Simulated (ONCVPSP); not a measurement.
# Pseudopotential generation for gallium (Ga): ONCV, revPBE, scalar-relativistic.

ONCVPSP 4.0.1 was run on this input:

```
# ATOM AND REFERENCE CONFIGURATION
# atsym  z   nc   nv     iexc    psfile
  Ga 31.00    6    2  -102130      upf
#
#   n    l    f
    1    0    2.00
    2    0    2.00
    2    1    6.00
    3    0    2.00
    3    1    6.00
    3    2   10.00
    4    0    2.00
    4    1    1.00
#
# PSEUDOPOTENTIAL AND OPTIMIZATION
# lmax
    1
#
#   l,   rc,      ep,       ncon, nbas, qcut
    0    1.90    0.00    3    7    3.60
    1    2.50    0.00    4    7    3.20
#
# LOCAL POTENTIAL
# lloc, lpopt,  rc(5),   dvloc0
    4    4    1.35    0.00
#
# VANDERBILT-KLEINMAN-BYLANDER PROJECTORs
# l, nproj, debl
    0    2    2.30
    1    1    2.20
#
# MODEL CORE CHARGE
# icmod, fcfact, rcfact
    3    2.00    1.60
#
# LOG DERIVATIVE ANALYSIS
# epsh1, epsh2, depsh
   -2.00    5.00    0.02
#
# OUTPUT GRID
# rlmax, drl
    6.00    0.01
#
# TEST CONFIGURATIONS
# ncnf
    4
# nvcnf
#   n    l    f
    2
    4    0    2.00
    4    1    0.00
#
    2
    4    0    1.00
    4    1    0.00
#
    2
    4    0    2.00
    4    1    0.50
#
    2
    4    0    1.00
    4    1    1.00
#
```

Command:

```bash
oncvpsp.x < Ga.dat > Ga.out
```

The program printed (shortened: citation, most of the input echo, consistency checks and plot data are left out):

```
ONCVPSP  (Optimized Norm-Conservinng Vanderbilt PSeudopotential)
scalar-relativistic version 4.0.1

#   n    l    f        energy (Ha)
    1    0    2.00    -3.7597115E+02
    2    0    2.00    -4.6393892E+01
    2    1    6.00    -4.0377705E+01
    3    0    2.00    -5.4458254E+00
    3    1    6.00    -3.6330902E+00
    3    2   10.00    -7.0219038E-01
    4    0    2.00    -3.2643328E-01
    4    1    1.00    -9.2927856E-02

Reference configufation results
  iterations    32
  all-electron total energy (Ha)   -1.94409476D+03

Begin loop to  construct optimized pseudo wave functions
and semi-local pseudopoentials for all angular momenta

   Wellstate for l =  0  n =  6
     eigenvalue =   1.9736
     asymptotic potential =   2.4736
     half-point radius =  3.9993

Calculating optimized projector #   1

 for l=   0

    Fraction of norm inside rc  0.350235
    Optimizing pswf for qcut=   3.59 a_B^-1,  ecut=   6.45 Ha
    Residual kinetic energy error=  7.80D-04 Ha

    Energy error per electron        Cutoff
         Ha          eV             Ha
         0.01000     0.27211        3.93
         0.00100     0.02721        6.18
         0.00010     0.00272       31.97
         0.00001     0.00027       54.18

Calculating optimized projector #   2

 for l=   0

    Fraction of norm inside rc  0.112025
    Optimizing pswf for qcut=   3.59 a_B^-1,  ecut=   6.45 Ha
    Residual kinetic energy error=  6.69D-03 Ha

    Energy error per electron        Cutoff
         Ha          eV             Ha
         0.01000     0.27211        6.12
         0.00100     0.02721       11.61
         0.00010     0.00272       29.09
         0.00001     0.00027       46.39

Calculating optimized projector #   1

 for l=   1

    Fraction of norm inside rc  0.309145
    Optimizing pswf for qcut=   3.20 a_B^-1,  ecut=   5.11 Ha
    Residual kinetic energy error=  1.45D-04 Ha

    Energy error per electron        Cutoff
         Ha          eV             Ha
         0.01000     0.27211        1.30
         0.00100     0.02721        2.25
         0.00010     0.00272        5.90
         0.00001     0.00027       20.97

Construct Vanderbilt / Kleinmman-Bylander projectors

B matrix Hermiticity error, ll=   0
   1   2   -1.1892E-04

  Orthonormal projector coefficients  5.9754E+00  9.8636E-01

Model core correction analysis
  based on d2Exc/dn_idn_j

d2excae - all-electron derivatives

   -3.434687D-02   -2.537729D-02
   -2.537462D-02   -2.909361D-02

d2excps - pseudofunction derivatives with no core correction

   -4.357222D-02   -2.783350D-02
   -2.783289D-02   -2.988780D-02

rms 2nd derivative error    4.945047E-03

rmatch, rhocmatch    1.7270    0.4084

Teter function model core charge with specified parameters

d2excps - pseudofunction derivatives with core correction

   -3.332378D-02   -2.378033D-02
   -2.377969D-02   -2.751769D-02

rms 2nd derivative error    1.468358E-03

Pseudoatom total energy   -2.147415

Diagnostic tests using Vanderbilt-Kleinman-Bylander pseudopotentials
  1 or more projectors used as specified by nproj input data

   l    rcore       rmatch      e in        delta e   norm test  slope test

   0   1.9004948   1.9581979  -0.3264333   0.0000361   1.0000593   1.0018751
   0   1.9004948   1.9581979   1.9735667  -0.0000105   1.0002751   1.0002751

   1   2.5024983   2.5784796  -0.0929279  -0.0000001   1.0000006   1.0000475

 Testing for bound ghosts
   n   l    E NL Schr. Eq   E Basis Diag.   E Cutoff

   1   0       -0.326397       -0.320862     51.66

   2   1       -0.092928       -0.085275     24.42

 Testing for highly-localized positive-energy ghosts
       l    <radius>/rc     E Basis Diag.   E Cutoff

Test configuration 0

   n   l     f        eae           eps        diff
   1   0  2.0000 -375.97115141
   2   0  2.0000  -46.39389207
   2   1  6.0000  -40.37770515
   3   0  2.0000   -5.44582536
   3   1  6.0000   -3.63309023
   3   2 10.0000   -0.70219038
   4   0  2.0000   -0.32643328   -0.32639715    3.61D-05
   4   1  1.0000   -0.09292786   -0.09292794   -8.21D-08

    Total energies and differences
      AE_ref= -1.94409476D+03  AE_tst= -1.94409476D+03  dif=  0.00D+00
      PS_ref= -2.14741537D+00  PS_tst= -2.14741537D+00  dif=  1.33D-15
      PSP excitation error= -1.33D-15

Test configuration 1

   n   l     f        eae           eps        diff
   1   0  2.0000 -376.27686210
   2   0  2.0000  -46.69692269
   2   1  6.0000  -40.68106499
   3   0  2.0000   -5.74917802
   3   1  6.0000   -3.93660051
   3   2 10.0000   -1.00518072
   4   0  2.0000   -0.59623981   -0.60054940   -4.31D-03

    Total energies and differences
      AE_ref= -1.94409476D+03  AE_tst= -1.94388812D+03  dif=  2.07D-01
      PS_ref= -2.14741537D+00  PS_tst= -1.93940316D+00  dif=  2.08D-01
      PSP excitation error= -1.38D-03

Test configuration 2

   n   l     f        eae           eps        diff
   1   0  2.0000 -376.72488030
   2   0  2.0000  -47.13486025
   2   1  6.0000  -41.11983118
   3   0  2.0000   -6.19112799
   3   1  6.0000   -4.37860164
   3   2 10.0000   -1.44286205
   4   0  1.0000   -0.95101806   -0.96638973   -1.54D-02

    Total energies and differences
      AE_ref= -1.94409476D+03  AE_tst= -1.94311704D+03  dif=  9.78D-01
      PS_ref= -2.14741537D+00  PS_tst= -1.15852423D+00  dif=  9.89D-01
      PSP excitation error= -1.12D-02

Test configuration 3

   n   l     f        eae           eps        diff
   1   0  2.0000 -376.11254952
   2   0  2.0000  -46.53440798
   2   1  6.0000  -40.51833568
   3   0  2.0000   -5.58642947
   3   1  6.0000   -3.77376037
   3   2 10.0000   -0.84274239
   4   0  2.0000   -0.45367287   -0.45496529   -1.29D-03
   4   1  0.5000   -0.20421096   -0.20529055   -1.08D-03

    Total energies and differences
      AE_ref= -1.94409476D+03  AE_tst= -1.94402121D+03  dif=  7.36D-02
      PS_ref= -2.14741537D+00  PS_tst= -2.07364228D+00  dif=  7.38D-02
      PSP excitation error= -2.20D-04

Test configuration 4

   n   l     f        eae           eps        diff
   1   0  2.0000 -376.34682222
   2   0  2.0000  -46.76338992
   2   1  6.0000  -40.74764737
   3   0  2.0000   -5.81881166
   3   1  6.0000   -4.00615969
   3   2 10.0000   -1.07252438
   4   0  1.0000   -0.63610020   -0.64145186   -5.35D-03
   4   1  1.0000   -0.36208681   -0.36632863   -4.24D-03

    Total energies and differences
      AE_ref= -1.94409476D+03  AE_tst= -1.94361801D+03  dif=  4.77D-01
      PS_ref= -2.14741537D+00  PS_tst= -1.66839312D+00  dif=  4.79D-01
      PSP excitation error= -2.27D-03
```

The run took about 2.3 s on one core of a shared server CPU.
